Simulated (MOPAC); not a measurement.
Acid–base and redox partners of C=N. All species are isolated molecules in the gas phase. Strings in code marks are SMILES.

Quantity: electronic energy of isomers of CH2N, doublet states, relative to `C=[N]`, in eV. Semi-empirical values (MOPAC) are differences of heats of formation.

Species formed or compared: `[H]/[C]=N\[H]` (neutral, multiplicity 2), with this geometry (Å):

```xyz
4

C      0.5480     0.4029     0.1076
N     -0.6373     0.4277    -0.1668
H      1.2739    -0.3958     0.3121
H     -1.1846    -0.4347    -0.2528
```

Problem. What is the computed electronic energy of isomers of CH2N, doublet states, relative to `C=[N]` (PM3 // PBE0-D3(BJ)/def2-TZVP (MOPAC))?

Solution. 0.315 eV.
